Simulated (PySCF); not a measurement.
# Telling isomers of C4H6F4Si apart by NMR

[PySCF 2.14.0 with density-fitted response routines: shielding tensors at PBE0/pcSseg-1 (GIAO); structure optimised with GFN2-xTB; averaged over atoms made equivalent by symmetry, fast rotation or ring inversion; non-relativistic Hamiltonian; single conformer; no solvent model]

References, each an isolated molecule treated in the same way: TMS for ¹H, ¹³C. Splittings of carbon signals by F and P are missing where no couplings were computed. Where no couplings were computed, multiplicities follow the n + 1 count of equivalent neighbours, and m marks all less simple cases (inequivalent or close neighbours, rings, F or P nearby). Shifts are as computed. Against solution values, carbons near 30 ppm lie about +3 ppm off and those near 130 ppm about +5 ppm. Of 1211 compounds with measured shifts, 218 miss one by over three times the rms of a fit or turn the order of signals round; such compounds aren't used in these exercises.

(1) Tabulate the signals of `C/C=C(\[SiH2]F)C(F)(F)F`, `FC(F)(F)[C@@]1(F)C[C@@H]1[SiH3]`, `C/C=C(/CF)[Si](F)(F)F` and their relative energies.

(2) What is the quickest way to tell C/C=C(\[SiH2]F)C(F)(F)F from FC(F)(F)[C@@]1(F)C[C@@H]1[SiH3]?

(3) What is the quickest way to tell FC(F)(F)[C@@]1(F)C[C@@H]1[SiH3] from C/C=C(/CF)[Si](F)(F)F?

(4) What is the quickest way to tell C/C=C(\[SiH2]F)C(F)(F)F from C/C=C(/CF)[Si](F)(F)F?

Results:

(1) 
```json
{"SMILES": "C/C=C(\\[SiH2]F)C(F)(F)F", "carbon types": "2×C 1×CH 1×CH3", "δC": "159.8, 133.7, 132.3, 21.8", "δH": "7.47 (m, 1H), 5.50 (m, 2H), 2.25 (d, 3H)", "E rel. (kcal/mol)": "76.1"}
{"SMILES": "FC(F)(F)[C@@]1(F)C[C@@H]1[SiH3]", "carbon types": "2×C 1×CH 1×CH2", "δC": "133.5, 82.0, 17.0, 7.4", "δH": "4.05 (d, 3H), 1.40 (m, 1H), 1.11 (m, 1H), 0.72 (m, 1H)", "E rel. (kcal/mol)": "124.7"}
{"SMILES": "C/C=C(/CF)[Si](F)(F)F", "carbon types": "1×C 1×CH 1×CH2 1×CH3", "δC": "155.3, 129.3, 86.0, 24.9", "δH": "7.15 (m, 1H), 5.20 (m, 2H), 2.15 (d, 3H)", "E rel. (kcal/mol)": "0.0"}
```

Energies are electronic energies at PBE0/pcSseg-1 on these geometries, without zero-point or thermal terms, each for the one conformer computed, which needn't be the lowest.

(2) Both give the same number of carbon signals, but DEPT or the intensities differ. The first has an alkene CH at 159.8 ppm, the second a three-membered-ring carbon (CH2) at 17.0 ppm. Their most deshielded carbons lie at 159.8 and 133.5 ppm. In the proton spectra the most deshielded non-exchanging signals are 7.47 (m, 1H) and 4.05 (d, 3H).

(3) Both give the same number of carbon signals, but DEPT or the intensities differ. The first has a three-membered-ring carbon (CH2) at 17.0 ppm, the second an alkene CH at 155.3 ppm. Their most deshielded carbons lie at 133.5 and 155.3 ppm. In the proton spectra the most deshielded non-exchanging signals are 4.05 (d, 3H) and 7.15 (m, 1H).

(4) Both give the same number of carbon signals, but DEPT or the intensities differ. The first has an alkene CH at 159.8 ppm, the second an allylic sp3 CH2 bonded to F at 86.0 ppm. Their most deshielded carbons lie at 159.8 and 155.3 ppm.

Run times: 3 timed runs behind this (PBE0/pcSseg-1 NMR shielding; inputs of 15 atoms) needed 23 to 63 s of wall time each, on one thread of Arm Neoverse V2 (where recorded). Some hosts were shared with other jobs, which can slow a run.
